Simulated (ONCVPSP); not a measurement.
**Building the ONCV potential for Pu (Z = 94) (PBE, scalar-relativistic).**

ONCVPSP 4.0.1 was run on this input:

```
# ATOM AND REFERENCE CONFIGURATION
# atsym  z   nc   nv     iexc    psfile
  Pu 94.00   13    4        4      upf
#
#   n    l    f
    1    0    2.00
    2    0    2.00
    2    1    6.00
    3    0    2.00
    3    1    6.00
    3    2   10.00
    4    0    2.00
    4    1    6.00
    4    2   10.00
    4    3   14.00
    5    0    2.00
    5    1    6.00
    5    2   10.00
    5    3    6.00
    6    0    2.00
    6    1    6.00
    7    0    1.00
#
# PSEUDOPOTENTIAL AND OPTIMIZATION
# lmax
    3
#
#   l,   rc,      ep,       ncon, nbas, qcut
    0    2.35    0.00    4    8    6.60
    1    1.70    0.00    4    7    4.30
    2    2.05    0.07    4    7    5.30
    3    1.90    0.00    4    9   10.10
#
# LOCAL POTENTIAL
# lloc, lpopt,  rc(5),   dvloc0
    4    5    1.10    0.00
#
# VANDERBILT-KLEINMAN-BYLANDER PROJECTORs
# l, nproj, debl
    0    2    2.80
    1    2    3.10
    2    3    2.20
    3    1    3.10
#
# MODEL CORE CHARGE
# icmod, fcfact, rcfact
    0    0.00    0.00
#
# LOG DERIVATIVE ANALYSIS
# epsh1, epsh2, depsh
   -4.00    5.00    0.02
#
# OUTPUT GRID
# rlmax, drl
    6.00    0.01
#
# TEST CONFIGURATIONS
# ncnf
    4
# nvcnf
#   n    l    f
    4
    5    3    6.00
    6    0    2.00
    6    1    6.00
    7    0    2.00
#
    4
    5    3    6.00
    6    0    2.00
    6    1    6.00
    7    0    0.00
#
    4
    5    3    5.00
    6    0    2.00
    6    1    6.00
    7    0    0.00
#
    5
    5    3    6.00
    6    0    2.00
    6    1    6.00
    7    0    1.00
    7    1    1.00
#
```

Command:

```bash
oncvpsp.x < Pu.dat > Pu.out
```

Output (shortened: citation, most of the input echo, consistency checks and plot data are left out):

```
ONCVPSP  (Optimized Norm-Conservinng Vanderbilt PSeudopotential)
scalar-relativistic version 4.0.1

#   n    l    f        energy (Ha)
    1    0    2.00    -4.4987267E+03
    2    0    2.00    -8.4822318E+02
    2    1    6.00    -6.9861433E+02
    3    0    2.00    -2.1576691E+02
    3    1    6.00    -1.7448598E+02
    3    2   10.00    -1.4003052E+02
    4    0    2.00    -5.5796293E+01
    4    1    6.00    -4.2334118E+01
    4    2   10.00    -2.9249374E+01
    4    3   14.00    -1.5528864E+01
    5    0    2.00    -1.2621546E+01
    5    1    6.00    -8.4193279E+00
    5    2   10.00    -4.1191659E+00
    5    3    6.00    -2.9809172E-01
    6    0    2.00    -2.0293223E+00
    6    1    6.00    -1.0508174E+00
    7    0    1.00    -3.2805186E-01

Reference configufation results
  iterations    31
  all-electron total energy (Ha)   -2.95708168D+04

Begin loop to  construct optimized pseudo wave functions
and semi-local pseudopoentials for all angular momenta

Calculating optimized projector #   1

 for l=   0

    Fraction of norm inside rc  0.964870
    Optimizing pswf for qcut=   6.59 a_B^-1,  ecut=  21.73 Ha
    Residual kinetic energy error=  2.37D-08 Ha

    Energy error per electron        Cutoff
         Ha          eV             Ha
         0.01000     0.27211        9.43
         0.00100     0.02721       12.56
         0.00010     0.00272       15.06
         0.00001     0.00027       17.02

Calculating optimized projector #   2

 for l=   0

    Fraction of norm inside rc  0.094500
    Optimizing pswf for qcut=   6.59 a_B^-1,  ecut=  21.73 Ha
    Residual kinetic energy error=  2.00D-08 Ha

    Energy error per electron        Cutoff
         Ha          eV             Ha
         0.01000     0.27211        7.96
         0.00100     0.02721       11.70
         0.00010     0.00272       14.69
         0.00001     0.00027       17.03

   Wellstate for l =  1  n =  8
     eigenvalue =   2.0492
     asymptotic potential =   2.5492
     half-point radius =  3.3879

Calculating optimized projector #   1

 for l=   1

    Fraction of norm inside rc  0.490183
    Optimizing pswf for qcut=   4.31 a_B^-1,  ecut=   9.27 Ha
    Residual kinetic energy error=  1.35D-02 Ha

    Energy error per electron        Cutoff
         Ha          eV             Ha
         0.01000     0.27211       10.08
         0.00100     0.02721       40.56
         0.00010     0.00272       50.46
         0.00001     0.00027       60.35

Calculating optimized projector #   2

 for l=   1

    Fraction of norm inside rc  0.073278
    Optimizing pswf for qcut=   4.31 a_B^-1,  ecut=   9.27 Ha
    Residual kinetic energy error=  1.90D-02 Ha

    Energy error per electron        Cutoff
         Ha          eV             Ha
         0.01000     0.27211       10.56
         0.00100     0.02721       25.00
         0.00010     0.00272       58.79
         0.00001     0.00027       74.48

WARNING wellstate: moderately localized bound state found for n= 6 l=  2
WARNING scattering state with energy  0.05000000
WARNING will be used for the first projector

   Wellstate for l =  2  n =  7
     eigenvalue =   0.0500
     asymptotic potential =   0.5500
     half-point radius =  9.5037

   Wellstate for l =  2  n =  8
     eigenvalue =   2.2500
     asymptotic potential =   2.7500
     half-point radius =  3.9088

   Wellstate for l =  2  n =  9
     eigenvalue =   4.4500
     asymptotic potential =   4.9500
     half-point radius =  3.7677

Calculating optimized projector #   1

 for l=   2

    Fraction of norm inside rc  0.088430
    Optimizing pswf for qcut=   5.30 a_B^-1,  ecut=  14.07 Ha
    Residual kinetic energy error=  6.17D-06 Ha

    Energy error per electron        Cutoff
         Ha          eV             Ha
         0.01000     0.27211        3.25
         0.00100     0.02721        4.89
         0.00010     0.00272       10.57
         0.00001     0.00027       13.68

Calculating optimized projector #   2

 for l=   2

    Fraction of norm inside rc  0.112663
    Optimizing pswf for qcut=   5.30 a_B^-1,  ecut=  14.07 Ha
    Residual kinetic energy error=  4.87D-04 Ha

    Energy error per electron        Cutoff
         Ha          eV             Ha
         0.01000     0.27211        5.69
         0.00100     0.02721       10.49
         0.00010     0.00272       48.82
         0.00001     0.00027       57.85

Calculating optimized projector #   3

 for l=   2

    Fraction of norm inside rc  0.088076
    Optimizing pswf for qcut=   5.30 a_B^-1,  ecut=  14.07 Ha
    Residual kinetic energy error=  1.31D-02 Ha

    Energy error per electron        Cutoff
         Ha          eV             Ha
         0.01000     0.27211       18.75
         0.00100     0.02721       47.21
         0.00010     0.00272       69.90
         0.00001     0.00027       77.63

Calculating optimized projector #   1

 for l=   3

    Fraction of norm inside rc  0.810318
    Optimizing pswf for qcut=  10.10 a_B^-1,  ecut=  51.05 Ha
    Residual kinetic energy error=  8.50D-08 Ha

    Energy error per electron        Cutoff
         Ha          eV             Ha
         0.01000     0.27211       30.88
         0.00100     0.02721       36.67
         0.00010     0.00272       41.09
         0.00001     0.00027       44.97

Construct Vanderbilt / Kleinmman-Bylander projectors

B matrix Hermiticity error, ll=   0
   1   2    1.8458E-04

  Orthonormal projector coefficients  1.3894E+01  1.3624E+00

B matrix Hermiticity error, ll=   1
   1   2   -3.7378E-04

  Orthonormal projector coefficients  1.3852E+01  1.8365E+00

B matrix Hermiticity error, ll=   2
   1   2    9.9982E-05
   1   3   -1.6746E-04
   2   3    1.5928E-04

  Orthonormal projector coefficients  3.1202E+01  6.7112E+00  7.7738E-01

Pseudoatom total energy  -70.366825

Diagnostic tests using Vanderbilt-Kleinman-Bylander pseudopotentials
  1 or more projectors used as specified by nproj input data

   l    rcore       rmatch      e in        delta e   norm test  slope test

   0   2.3510088   2.4223905  -2.0293223   0.0000014   1.0001613   1.0001528
   0   2.3510088   2.4223905  -0.3280519   0.0000016   1.0000275   1.0000224

   1   1.7020147   1.7536915  -1.0508174  -0.0000175   0.9998629   0.9998524
   1   1.7020147   1.7536915   2.0491826   0.0000119   1.0003784   1.0003784

   2   2.0610982   2.1236776   0.0500000   0.0000072   1.0001533   1.0001533
   2   2.0610982   2.1236776   2.2500000   0.0000031   1.0003277   1.0003277
   2   2.0610982   2.1236776   4.4500000   0.0001299   1.0004887   1.0004887

   3   1.9068869   1.9647841  -0.2980917   0.0000007   1.0000017   0.9999997

 Testing for bound ghosts
   n   l    E NL Schr. Eq   E Basis Diag.   E Cutoff

       0                      -11.326131     47.95  WARNING - GHOST(-)
   1   0       -2.029321       -2.029319     47.95
   2   0       -0.328050       -0.316014     47.95

   2   1       -1.050835       -1.050105     76.44

   3   2       -0.250078       -0.235428     80.90

   4   3       -0.298091       -0.297192    107.00

 Testing for highly-localized positive-energy ghosts
       l    <radius>/rc     E Basis Diag.   E Cutoff

       1        0.268929       -0.771144     76.44  WARNING - GHOST(+)

       2        0.333159        5.222473     80.90  WARNING - GHOST(+)

       2        0.438890       67.105420     80.90  WARNING - GHOST(+)

Test configuration 0

   n   l     f        eae           eps        diff
   1   0  2.0000-4498.72665127
   2   0  2.0000 -848.22317942
   2   1  6.0000 -698.61432638
   3   0  2.0000 -215.76691141
   3   1  6.0000 -174.48597504
   3   2 10.0000 -140.03051550
   4   0  2.0000  -55.79629313
   4   1  6.0000  -42.33411822
   4   2 10.0000  -29.24937385
   4   3 14.0000  -15.52886359
   5   0  2.0000  -12.62154630
   5   1  6.0000   -8.41932795
   5   2 10.0000   -4.11916589
   5   3  6.0000   -0.29809172   -0.29809101    7.03D-07
   6   0  2.0000   -2.02932228   -2.02932092    1.36D-06
   6   1  6.0000   -1.05081741   -1.05083495   -1.75D-05
   7   0  1.0000   -0.32805186   -0.32805028    1.57D-06

    Total energies and differences
      AE_ref= -2.95708168D+04  AE_tst= -2.95708168D+04  dif=  0.00D+00
      PS_ref= -7.03668252D+01  PS_tst= -7.03668252D+01  dif=  2.56D-13
      PSP excitation error= -2.56D-13

Test configuration 1

   n   l     f        eae           eps        diff
   1   0  2.0000-4498.50086023
   2   0  2.0000 -847.99848020
   2   1  6.0000 -698.38958404
   3   0  2.0000 -215.54320970
   3   1  6.0000 -174.26227361
   3   2 10.0000 -139.80677946
   4   0  2.0000  -55.57243803
   4   1  6.0000  -42.11024041
   4   2 10.0000  -29.02550677
   4   3 14.0000  -15.30510162
   5   0  2.0000  -12.39759996
   5   1  6.0000   -8.19513492
   5   2 10.0000   -3.89444682
   5   3  6.0000   -0.07247926   -0.07232163    1.58D-04
   6   0  2.0000   -1.80126021   -1.80151086   -2.51D-04
   6   1  6.0000   -0.82249646   -0.82264852   -1.52D-04
   7   0  2.0000   -0.14156597   -0.14159360   -2.76D-05

    Total energies and differences
      AE_ref= -2.95708168D+04  AE_tst= -2.95710494D+04  dif= -2.33D-01
      PS_ref= -7.03668252D+01  PS_tst= -7.05995882D+01  dif= -2.33D-01
      PSP excitation error=  1.77D-04

Test configuration 2

   n   l     f        eae           eps        diff
   1   0  2.0000-4498.98992567
   2   0  2.0000 -848.48494172
   2   1  6.0000 -698.87613484
   3   0  2.0000 -216.02736549
   3   1  6.0000 -174.74642569
   3   2 10.0000 -140.29101199
   4   0  2.0000  -56.05690746
   4   1  6.0000  -42.59475092
   4   2 10.0000  -29.50998567
   4   3 14.0000  -15.78934071
   5   0  2.0000  -12.88213240
   5   1  6.0000   -8.68016265
   5   2 10.0000   -4.38052676
   5   3  6.0000   -0.55909004   -0.55935472   -2.65D-04
   6   0  2.0000   -2.29366291   -2.29347014    1.93D-04
   6   1  6.0000   -1.31333919   -1.31316543    1.74D-04

    Total energies and differences
      AE_ref= -2.95708168D+04  AE_tst= -2.95703861D+04  dif=  4.31D-01
      PS_ref= -7.03668252D+01  PS_tst= -6.99358571D+01  dif=  4.31D-01
      PSP excitation error= -2.70D-04

Test configuration 3

   n   l     f        eae           eps        diff
   1   0  2.0000-4499.51598156
   2   0  2.0000 -849.01940014
   2   1  6.0000 -699.41005837
   3   0  2.0000 -216.57058256
   3   1  6.0000 -175.28960418
   3   2 10.0000 -140.83389299
   4   0  2.0000  -56.59831364
   4   1  6.0000  -43.13578713
   4   2 10.0000  -30.05100664
   4   3 14.0000  -16.33131412
   5   0  2.0000  -13.42048286
   5   1  6.0000   -9.21509518
   5   2 10.0000   -4.90792669
   5   3  5.0000   -1.04159560   -1.04054708    1.05D-03
   6   0  2.0000   -2.77006083   -2.77419369   -4.13D-03
   6   1  6.0000   -1.75350353   -1.75406914   -5.66D-04

    Total energies and differences
      AE_ref= -2.95708168D+04  AE_tst= -2.95695900D+04  dif=  1.23D+00
      PS_ref= -7.03668252D+01  PS_tst= -6.91414593D+01  dif=  1.23D+00
      PSP excitation error=  1.44D-03

Test configuration 4

   n   l     f        eae           eps        diff
   1   0  2.0000-4498.55606246
   2   0  2.0000 -848.05303751
   2   1  6.0000 -698.44414929
   3   0  2.0000 -215.59720266
   3   1  6.0000 -174.31626496
   3   2 10.0000 -139.86079309
   4   0  2.0000  -55.62658553
   4   1  6.0000  -42.16440426
   4   2 10.0000  -29.07966539
   4   3 14.0000  -15.35919413
   5   0  2.0000  -12.45187712
   5   1  6.0000   -8.24957072
   5   2 10.0000   -3.94923057
   5   3  6.0000   -0.12787947   -0.12789095   -1.15D-05
   6   0  2.0000   -1.85859585   -1.85873158   -1.36D-04
   6   1  6.0000   -0.87973570   -0.87981121   -7.55D-05
   7   0  1.0000   -0.17615041   -0.17618451   -3.41D-05
   7   1  1.0000   -0.06140502   -0.06138154    2.35D-05

    Total energies and differences
      AE_ref= -2.95708168D+04  AE_tst= -2.95709389D+04  dif= -1.22D-01
      PS_ref= -7.03668252D+01  PS_tst= -7.04890071D+01  dif= -1.22D-01
      PSP excitation error=  4.62D-05
```

Note: ghosts flagged at negative energy: s at -308.2 eV, p at -21.0 eV; GHOST(+) flagged for d at 142.1 eV. A true bound ghost makes a file unfit for plane-wave use.

The run took about 8.4 s on one core of a shared server CPU.
